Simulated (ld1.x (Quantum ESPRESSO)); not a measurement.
# An all-electron radial function and its pseudo partner (Np)

Columns: radius, all-electron u(r) and pseudo u(r) of the 6d shell (level -22.74 eV) of neptunium in the configuration [Xe] 4f14 5d10 5f4 6s2 6p6 6d0 7s0 7p0; LDA (PZ), scalar-relativistic, RRKJ scheme, ld1.x (Quantum ESPRESSO) 7.5.

```json
{"r (bohr)": "0.180", "all-electron": "-0.0885", "pseudo": "-0.0018"}
{"r (bohr)": "0.360", "all-electron": "-0.1022", "pseudo": "-0.0143"}
{"r (bohr)": "0.540", "all-electron": "0.2546", "pseudo": "-0.0457"}
{"r (bohr)": "0.720", "all-electron": "0.3345", "pseudo": "-0.1006"}
{"r (bohr)": "0.900", "all-electron": "0.1826", "pseudo": "-0.1787"}
{"r (bohr)": "1.080", "all-electron": "-0.0503", "pseudo": "-0.2750"}
{"r (bohr)": "1.260", "all-electron": "-0.2748", "pseudo": "-0.3810"}
{"r (bohr)": "1.440", "all-electron": "-0.4558", "pseudo": "-0.4862"}
{"r (bohr)": "1.620", "all-electron": "-0.5857", "pseudo": "-0.5804"}
{"r (bohr)": "1.800", "all-electron": "-0.6685", "pseudo": "-0.6548"}
{"r (bohr)": "1.980", "all-electron": "-0.7121", "pseudo": "-0.7042"}
{"r (bohr)": "2.160", "all-electron": "-0.7248", "pseudo": "-0.7267"}
{"r (bohr)": "2.340", "all-electron": "-0.7143", "pseudo": "-0.7238"}
{"r (bohr)": "2.520", "all-electron": "-0.6869", "pseudo": "-0.6999"}
{"r (bohr)": "2.700", "all-electron": "-0.6480", "pseudo": "-0.6603"}
{"r (bohr)": "2.880", "all-electron": "-0.6019", "pseudo": "-0.6110"}
{"r (bohr)": "3.060", "all-electron": "-0.5519", "pseudo": "-0.5571"}
{"r (bohr)": "3.240", "all-electron": "-0.5006", "pseudo": "-0.5027"}
{"r (bohr)": "3.420", "all-electron": "-0.4498", "pseudo": "-0.4503"}
{"r (bohr)": "3.600", "all-electron": "-0.4010", "pseudo": "-0.4010"}
{"r (bohr)": "3.780", "all-electron": "-0.3549", "pseudo": "-0.3549"}
{"r (bohr)": "3.960", "all-electron": "-0.3123", "pseudo": "-0.3123"}
{"r (bohr)": "4.140", "all-electron": "-0.2732", "pseudo": "-0.2732"}
{"r (bohr)": "4.320", "all-electron": "-0.2379", "pseudo": "-0.2379"}
{"r (bohr)": "4.500", "all-electron": "-0.2062", "pseudo": "-0.2062"}
{"r (bohr)": "4.680", "all-electron": "-0.1780", "pseudo": "-0.1780"}
```

Problem. How many radial nodes do the two functions have?

Solution. The all-electron 6d function has n − l − 1 = 3 (the table is too coarse to show those close to the nucleus); the pseudo-wave has 0, since the states of the same l below it are removed with the core.

Problem. At about which radius was the pseudo-wave matched?

Solution. 3.60 bohr, where the columns begin to agree (steps of 0.18 bohr).

Problem. Is the pseudo-wave norm-conserving?

Solution. Yes: the RRKJ scheme keeps the norm inside the radius equal to the all-electron one, which fixes the energy derivative of the logarithmic derivative at the level.

The calculation behind this took 6 s of wall time on one thread (processor not recorded).
